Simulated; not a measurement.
The numbers below are computed, except where a source is named.
All-electron atom: Pt2+ in [Xe] 4f14 5d(3/2: 4, 5/2: 3) 6p(1/2: 1, 3/2: 0) (not the ground configuration). Level of theory: Dirac Kohn-Sham, relativistic LDA (MacDonald-Vosko exchange, VWN5 correlation), spin-unpolarised, spherical densities, finite nucleus; Fermi nuclear charge, rms radius 5.427 fm (a radial shooting solver on a logarithmic mesh with Libxc functionals).

Normalised radial functions P(r) = r R(r) (large component), r in bohr:

```
   r/bohr * 4f5/2, o 5p1/2, + 6p1/2 (the largest magnitude, 1.41, reaches the edge; | marks zero, & curves that meet)
 0.001391                             &
 0.001885                             &
 0.002554                             &
 0.003461                             &o
 0.004729                             &o
 0.006409                             &o
 0.008686                             *+o
  0.01177                             *+ o
  0.01608                             *+  o
  0.02179                             * +  o
  0.02954                             * +   o
  0.04003                             * +  o
  0.05469                             |& o
  0.07412                            o+ *
   0.1005                       o   + |    *
   0.1361                     o    +  |        *
    0.186                          o +|               *
   0.2521                             | +    o               *
   0.3416                             |   +       o              *
    0.463                             |+  o                     *
   0.6325                 o      +    |                   *
   0.8572       o               +     |           *
    1.162          o                + |     *
    1.574                   o         | *   +
    2.151                          o  *           +
    2.915                            o*           +
    3.951                             &       +
    5.354                             &  +
    7.315                             &+
    9.914                             &
```

4f5/2: eigenvalue -98.205 eV, 0 radial nodes, <r> = 0.512 bohr, 90 % of the charge inside 0.826 bohr. 5p1/2: eigenvalue -92.195 eV, 3 radial nodes at r = 0.0684, 0.202, 0.499 bohr, <r> = 1.03 bohr, 90 % of the charge inside 1.49 bohr. 6p1/2: eigenvalue -17.343 eV, 4 radial nodes at r = 0.0682, 0.201, 0.486, 1.24 bohr, <r> = 2.86 bohr, 90 % of the charge inside 4.15 bohr.

Run time: the run behind this took 0.19 s of wall time on one thread (processor not recorded).
